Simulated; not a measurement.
Nudged elastic band run: CH₄BClS

input.yaml

```yaml
crystal:
  periodic: [false, false, false]
  atoms:
    - { symbol: S, position_ang: [0.141051, 1.105183, -1.483296] }
    - { symbol: C, position_ang: [-0.387404, 0.077141, -0.030636] }
    - { symbol: B, position_ang: [0.837309, -0.662958, 0.615144] }
    - { symbol: Cl, position_ang: [0.592601, -2.181841, 1.485792] }
    - { symbol: H, position_ang: [-1.070846, 1.688797, -1.715856] }
    - { symbol: H, position_ang: [-1.212641, -0.612993, -0.295526] }
    - { symbol: H, position_ang: [-0.770151, 0.749365, 0.775159] }
    - { symbol: H, position_ang: [1.96218, -0.219694, 0.593321] }
basis:
  gaussian: { orbitals: def2-SVP }
hamiltonian:
  xc: blyp
  dispersion: d4
neb:
  order_check: false
  images: 7
  f_tol: 0.03
  max_iterations: 60
  spring: { min: 2.0, max: 10.0 }
  final_atoms:
    - { symbol: S, position_ang: [-0.34811807, 0.35798959, -1.59490767] }
    - { symbol: C, position_ang: [-0.72780084, 0.08488121, 0.23472894] }
    - { symbol: B, position_ang: [0.71118256, -0.46021873, 0.50820956] }
    - { symbol: Cl, position_ang: [1.03311627, -2.20905292, 0.56434973] }
    - { symbol: H, position_ang: [0.37301073, 1.50435781, -1.42924275] }
    - { symbol: H, position_ang: [-1.5485952, -0.65464005, 0.2604523] }
    - { symbol: H, position_ang: [-1.04529344, 1.03479295, 0.69996175] }
    - { symbol: H, position_ang: [1.64459699, 0.28489014, 0.70055014] }
  initial_path:
    images:
      - { positions_ang: [[0.141051, 1.105183, -1.483296], [-0.387404, 0.077141, -0.030636], [0.837309, -0.662958, 0.615144], [0.592601, -2.181841, 1.485792], [-1.070846, 1.688797, -1.715856], [-1.212641, -0.612993, -0.295526], [-0.770151, 0.749365, 0.775159], [1.96218, -0.219694, 0.593321]] }
      - { positions_ang: [[0.07549932, 0.96437753, -1.53826097], [-0.4248387, 0.06746274, -0.02844418], [0.8137317, -0.64295626, 0.614344], [0.66083201, -2.21520617, 1.41112642], [-0.91823317, 1.75195864, -1.63876237], [-1.24555122, -0.63540953, -0.23232604], [-0.78643888, 0.79142709, 0.72754023], [1.91709795, -0.13865403, 0.6288849]] }
      - { positions_ang: [[0.00994763, 0.82357205, -1.59322594], [-0.4622734, 0.05778448, -0.02625236], [0.79015439, -0.62295452, 0.61354401], [0.72906301, -2.24857134, 1.33646084], [-0.76562035, 1.81512028, -1.56166875], [-1.27846144, -0.65782607, -0.16912607], [-0.80272676, 0.83348918, 0.67992147], [1.87201591, -0.05761407, 0.6644488]] }
      - { positions_ang: [[-0.05560405, 0.68276658, -1.6481909], [-0.4997081, 0.04810623, -0.02406054], [0.76657709, -0.60295278, 0.61274401], [0.79729402, -2.28193651, 1.26179527], [-0.61300752, 1.87828192, -1.48457512], [-1.31137166, -0.6802426, -0.10592611], [-0.81901464, 0.87555126, 0.6323027], [1.82693386, 0.0234259, 0.70001269]] }
      - { positions_ang: [[-0.12115574, 0.5419611, -1.70315587], [-0.5371428, 0.03842797, -0.02186872], [0.74299978, -0.58295104, 0.61194401], [0.86552503, -2.31530168, 1.18712969], [-0.46039469, 1.94144357, -1.40748149], [-1.34428188, -0.70265913, -0.04272615], [-0.83530252, 0.91761335, 0.58468394], [1.78185181, 0.10446586, 0.73557659]] }
      - { positions_ang: [[-0.17789632, 0.49596822, -1.67609382], [-0.58480731, 0.05004128, 0.04228069], [0.73504548, -0.55226796, 0.5860104], [0.90742284, -2.28873949, 1.0314347], [-0.25204333, 1.83217213, -1.41292181], [-1.39536021, -0.69065436, 0.03306846], [-0.88780025, 0.94690825, 0.61350339], [1.74753811, 0.14957193, 0.72681998]] }
      - { positions_ang: [[-0.23463691, 0.44997535, -1.64903177], [-0.63247182, 0.06165459, 0.10643011], [0.72709117, -0.52158488, 0.56007678], [0.94932065, -2.2621773, 0.87573971], [-0.04369198, 1.72290069, -1.41836212], [-1.44643854, -0.67864959, 0.10886308], [-0.94029798, 0.97620315, 0.64232285], [1.7132244, 0.194678, 0.71806336]] }
      - { positions_ang: [[-0.29137749, 0.40398247, -1.62196972], [-0.68013633, 0.0732679, 0.17057952], [0.71913687, -0.49090181, 0.53414317], [0.99121846, -2.23561511, 0.72004472], [0.16465938, 1.61362925, -1.42380244], [-1.49751687, -0.66664482, 0.18465769], [-0.99279571, 1.00549805, 0.6711423], [1.6789107, 0.23978407, 0.70930675]] }
      - { positions_ang: [[-0.34811807, 0.35798959, -1.59490767], [-0.72780084, 0.08488121, 0.23472894], [0.71118256, -0.46021873, 0.50820956], [1.03311627, -2.20905292, 0.56434973], [0.37301073, 1.50435781, -1.42924275], [-1.5485952, -0.65464005, 0.2604523], [-1.04529344, 1.03479295, 0.69996175], [1.64459699, 0.28489014, 0.70055014]] }
```

Command:

```bash
$ dft run input.yaml --threads 1 --pin off --max-ram 2048MiB --backend cpu --events-out ev --progress --plain --runs-dir out
```

Output, in part (warnings, iteration lines, the closing report on the highest movable image, with atoms numbered from 0):

```
NEB end point (image 0): max|allowed force component| = 7.683e-3 eV/Å (the criterion of neb.relax_end_points is 1.000e-2)
NEB end point (image 8): max|allowed force component| = 4.502e-3 eV/Å (the criterion of neb.relax_end_points is 1.000e-2)
NEB iter   1: max|band force component| = 2.535e0 eV/Å  barrier→ = 0.2883 eV  barrier← = 0.4709 eV  Δτ_max = 0.1968 Å  (241 SCF iters)
NEB iter   2: max|band force component| = 1.037e0 eV/Å  barrier→ = 0.0601 eV  barrier← = 0.2427 eV  Δτ_max = 0.1961 Å  (196 SCF iters)
NEB iter   3: max|band force component| = 2.377e0 eV/Å  barrier→ = 0.1344 eV  barrier← = 0.3170 eV  Δτ_max = 0.1002 Å  (206 SCF iters)
NEB iter   4: max|band force component| = 5.586e-1 eV/Å  barrier→ = 0.0213 eV  barrier← = 0.2039 eV  Δτ_max = 0.1184 Å  (197 SCF iters)
NEB iter   5: max|band force component| = 3.265e-1 eV/Å  barrier→ = 0.0195 eV  barrier← = 0.2021 eV  CI = image 4  Δτ_max = 0.0793 Å  (197 SCF iters)
NEB iter   6: max|band force component| = 4.492e-1 eV/Å  barrier→ = 0.0169 eV  barrier← = 0.1995 eV  CI = image 4  Δτ_max = 0.1109 Å  (192 SCF iters)
NEB iter   7: max|band force component| = 1.358e-1 eV/Å  barrier→ = 0.0165 eV  barrier← = 0.1991 eV  CI = image 4  Δτ_max = 0.0360 Å  (194 SCF iters)
NEB iter   8: max|band force component| = 1.034e-1 eV/Å  barrier→ = 0.0163 eV  barrier← = 0.1989 eV  CI = image 4  Δτ_max = 0.0456 Å  (196 SCF iters)
NEB iter   9: max|band force component| = 4.415e-2 eV/Å  barrier→ = 0.0160 eV  barrier← = 0.1987 eV  CI = image 4  Δτ_max = 0.0328 Å  (197 SCF iters)
NEB iter  10: max|band force component| = 6.529e-2 eV/Å  barrier→ = 0.0162 eV  barrier← = 0.1988 eV  CI = image 4  Δτ_max = 0.0164 Å  (195 SCF iters)
NEB iter  11: max|band force component| = 1.055e-1 eV/Å  barrier→ = 0.0160 eV  barrier← = 0.1986 eV  CI = image 4  Δτ_max = 0.0082 Å  (197 SCF iters)
NEB iter  12: max|band force component| = 4.696e-2 eV/Å  barrier→ = 0.0160 eV  barrier← = 0.1986 eV  CI = image 4  Δτ_max = 0.0164 Å  (188 SCF iters)
NEB iter  13: max|band force component| = 2.589e-2 eV/Å  barrier→ = 0.0160 eV  barrier← = 0.1986 eV  CI = image 4  Δτ_max = 0.0000 Å  (384 SCF iters)
Total energy: -25127.60367920 eV, -923.4224031091 hartree
Atom 0 at     0.040092     0.745853    -1.650922 Å, force     0.001984    -0.002040    -0.001119 eV/Å
Atom 1 at    -0.456383     0.057160     0.015525 Å, force     0.000963     0.000774     0.002047 eV/Å
Atom 2 at     0.803129    -0.626598     0.661389 Å, force    -0.000337     0.001069    -0.000658 eV/Å
Atom 3 at     0.775582    -2.331962     1.124066 Å, force    -0.000341    -0.000440     0.000018 eV/Å
Atom 4 at    -0.839700     1.788662    -1.665891 Å, force    -0.001548     0.001757     0.000580 eV/Å
Atom 5 at    -1.344419    -0.596059    -0.078411 Å, force    -0.000788    -0.000776    -0.000405 eV/Å
Atom 6 at    -0.710832     0.922256     0.666420 Å, force    -0.000996    -0.000110    -0.000521 eV/Å
Atom 7 at     1.824629    -0.016311     0.871926 Å, force     0.001063    -0.000233     0.000058 eV/Å
Dipole moment:    -0.269914     0.199888     0.127321 e Å
```

It converged. Another band between the same ends (7 images) ends at a top of the same energy, where a vibrational analysis finds 1 clearly imaginary mode.

Final band (atoms are numbered from 1 in the order of the input):

```tsv
image	path coordinate (Å)	energy (kJ/mol)	dihedral H5–S1–C2–H6 (°)
0	0.00	0.0	59
1	0.34	0.4	64
2	0.55	1.0	71
3	0.71	1.4	77
4	0.85	1.5	83
5	1.02	1.3	91
6	1.22	0.2	100
7	1.81	-7.8	125
8	2.65	-17.6	164
```

Run time: 3 min on 1 CPU thread of a shared host.
